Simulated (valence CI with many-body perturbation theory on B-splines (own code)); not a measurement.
Values are calculated unless marked as measured or tabulated.
# Energy levels of Db72+

Level of theory: valence CI with perturbative core correlation (CI+MBPT): five valence electrons over a frozen Dirac-Fock core [Ar] 3d10, radial functions for each j: 9 s, 9 p, 8 d, 6 f, 3 g, 1 h, with the one-electron correlation potential Σ1, the two-electron term Σ2, the three-electron term Σ3, Breit, model QED; selected CI, second order for the rest, scaled by the run's own slope (own B-spline code, finite nucleus).

No measured spectrum was set against this ion. As an estimate, large intervals hold to a few tenths of a per cent, small ones and those within an open d or f shell to about a per cent. Among the levels kept, up to 700 cm⁻¹ of a level comes from second order outside the variational space, and about a tenth of that is noise between levels of different J, which matters for small intervals.

Levels 1 to 33 of 33, with energies above the lowest level, (4s^2 4p1/2^2 4p3/2) J=3/2. "Leading %" is the weight of the configuration and term that name the level; weights of strongly mixed levels are sums over their largest components and can fall short, so below about 35 % the name and the second component can differ from the true leading terms, or belong to a minority configuration. In the jj column 3d3/2^4 stands for four electrons in 3d with j = 3/2.

| No. | Configuration | Term | J | E (Ry) | Leading % | Second component | g | Leading jj |
| --- | --- | --- | --- | --- | --- | --- | --- | --- |
| 1 | 4s2.4p3 | 2P° | 3/2 | 0.000 | 49 | 28 % 4s2.4p3 2D° | 1.329 | 4s^2 4p1/2^2 4p3/2 (100 %) |
| 2 | 4s2.4p2.4d | 2D | 3/2 | 19.886 | 43 | 32 % 4s2.4p2.4d 4F | 0.783 | 4s^2 4p1/2^2 4d3/2 (100 %) |
| 3 | 4s2.4p2.4d | 2D | 5/2 | 29.892 | 36 | 19 % 4s2.4p2.4d 4D | 1.191 | 4s^2 4p1/2^2 4d5/2 (100 %) |
| 4 | 4s2.4p3 | 4S° | 3/2 | 46.948 | 55 | 44 % 4s2.4p3 2D° | 1.456 | 4s^2 4p1/2 4p3/2^2 (100 %) |
| 5 | 4s2.4p3 | 2D° | 5/2 | 47.526 | 99 |  | 1.184 | 4s^2 4p1/2 4p3/2^2 (99 %) |
| 6 | 4s2.4p3 | 2P° | 1/2 | 48.398 | 100 |  | 0.647 | 4s^2 4p1/2 4p3/2^2 (100 %) |
| 7 | 4s2.4p2.4f | 2F° | 5/2 | 51.321 | 41 | 29 % 4s2.4p2.4f 4G° | 0.847 | 4s^2 4p1/2^2 4f5/2 (99 %) |
| 8 | 4s2.4p2.4f | 2F° | 7/2 | 54.452 | 37 | 17 % 4s2.4p2.4f 4F° | 1.133 | 4s^2 4p1/2^2 4f7/2 (100 %) |
| 9 | 4s.4p4 | 4P | 5/2 | 61.024 | 67 | 30 % 4s.4p4 2D | 1.457 | 4s 4p1/2^2 4p3/2^2 (97 %) |
| 10 | 4s.4p4 | 2S | 1/2 | 62.878 | 62 | 23 % 4s.4p4 4P | 2.009 | 4s 4p1/2^2 4p3/2^2 (94 %) |
| 11 | 4s.4p4 | 2P | 3/2 | 63.000 | 47 | 31 % 4s.4p4 2D | 1.177 | 4s 4p1/2^2 4p3/2^2 (89 %) |
| 12 | 4s2.4p2.4d | 4F | 5/2 | 66.671 | 46 | 44 % 4s2.4p2.4d 2F | 0.958 | 4s^2 4p1/2 4p3/2 4d3/2 (99 %) |
| 13 | 4s2.4p2.4d | 4F | 3/2 | 66.797 | 40 | 26 % 4s2.4p2.4d 4D | 0.888 | 4s^2 4p1/2 4p3/2 4d3/2 (98 %) |
| 14 | 4s2.4p2.4d | 4D | 1/2 | 66.799 | 80 | 13 % 4s2.4p2.4d 2P | 0.191 | 4s^2 4p1/2 4p3/2 4d3/2 (99 %) |
| 15 | 4s2.4p2.4d | 2G | 7/2 | 67.337 | 56 | 25 % 4s2.4p2.4d 2F | 1.008 | 4s^2 4p1/2 4p3/2 4d3/2 (99 %) |
| 16 | 4s2.4p2.4d | 2D | 5/2 | 69.145 | 38 | 24 % 4s2.4p2.4d 2F | 1.138 | 4s^2 4p1/2 4p3/2 4d3/2 (98 %) |
| 17 | 4s2.4p2.4d | 2D | 3/2 | 69.454 | 36 | 26 % 4s2.4p2.4d 2P | 1.185 | 4s^2 4p1/2 4p3/2 4d3/2 (91 %) |
| 18 | 4s2.4p2.4d | 2P | 1/2 | 69.533 | 39 | 32 % 4s2.4p2.4d 4P | 1.672 | 4s^2 4p1/2 4p3/2 4d3/2 (95 %) |
| 19 | 4s2.4p2.4d | 4D | 7/2 | 75.727 | 48 | 36 % 4s2.4p2.4d 4F | 1.304 | 4s^2 4p1/2 4p3/2 4d5/2 (100 %) |
| 20 | 4s2.4p2.4d | 2G | 9/2 | 76.438 | 65 | 35 % 4s2.4p2.4d 4F | 1.176 | 4s^2 4p1/2 4p3/2 4d5/2 (100 %) |
| 21 | 4s2.4p2.4d | 2P | 3/2 | 76.605 | 48 | 23 % 4s2.4p2.4d 4P | 1.320 | 4s^2 4p1/2 4p3/2 4d5/2 (99 %) |
| 22 | 4s2.4p2.4d | 2F | 5/2 | 76.838 | 39 | 26 % 4s2.4p2.4d 2D | 1.104 | 4s^2 4p1/2 4p3/2 4d5/2 (99 %) |
| 23 | 4s2.4p2.4d | 4P | 5/2 | 77.911 | 41 | 37 % 4s2.4p2.4d 2D | 1.294 | 4s^2 4p1/2 4p3/2 4d5/2 (98 %) |
| 24 | 4s2.4p2.4d | 2F | 7/2 | 78.138 | 67 | 17 % 4s2.4p2.4d 4F | 1.134 | 4s^2 4p1/2 4p3/2 4d5/2 (99 %) |
| 25 | 4s2.4p2.4d | 2D | 3/2 | 78.451 | 60 | 23 % 4s2.4p2.4d 2P | 0.936 | 4s^2 4p1/2 4p3/2 4d5/2 (99 %) |
| 26 | 4s2.4p2.4d | 2P | 1/2 | 78.592 | 55 | 38 % 4s2.4p2.4d 2S | 1.216 | 4s^2 4p1/2 4p3/2 4d5/2 (98 %) |
| 27 | 4s.4p3.4d | 4D° | 5/2 | 80.674 | 29 | 16 % 4s.4p3.4d 6D° | 1.238 | 4s 4p1/2^2 4p3/2 4d3/2 (98 %) |
| 28 | 4s.4p3.4d | 4D° | 3/2 | 80.737 | 29 | 20 % 4s.4p3.4d 6D° | 1.242 | 4s 4p1/2^2 4p3/2 4d3/2 (98 %) |
| 29 | 4s.4p3.4d | 4P° | 1/2 | 80.787 | 48 | 24 % 4s.4p3.4d 6D° | 2.280 | 4s 4p1/2^2 4p3/2 4d3/2 (99 %) |
| 30 | 4s.4p3.4d | 2F° | 7/2 | 81.345 | 26 | 22 % 4s.4p3.4d 4F° | 1.214 | 4s 4p1/2^2 4p3/2 4d3/2 (98 %) |
| 31 | 4s.4p3.4d | 2D° | 3/2 | 82.451 | 34 | 14 % 4s.4p3.4d 4D° | 1.005 | 4s 4p1/2^2 4p3/2 4d3/2 (93 %) |
| 32 | 4s.4p3.4d | 2F° | 5/2 | 82.999 | 36 | 20 % 4s.4p3.4d 4G° | 0.924 | 4s 4p1/2^2 4p3/2 4d3/2 (95 %) |
| 33 | 4s.4p3.4d | 4D° | 1/2 | 83.094 | 44 | 30 % 4s.4p3.4d 2P° | 0.541 | 4s 4p1/2^2 4p3/2 4d3/2 (95 %) |

The ionisation energy to 4s2.4p2 3P_0 of the next ion comes out as 5536.3 eV (NIST: 5530 ± 70 eV (theoretical)). All 33 levels together are meant to be complete up to 85.749 Ry.

Timing: the run behind this needed 54 s (wall time) on one thread of Arm Neoverse V2. The host was shared, so the time is rough.
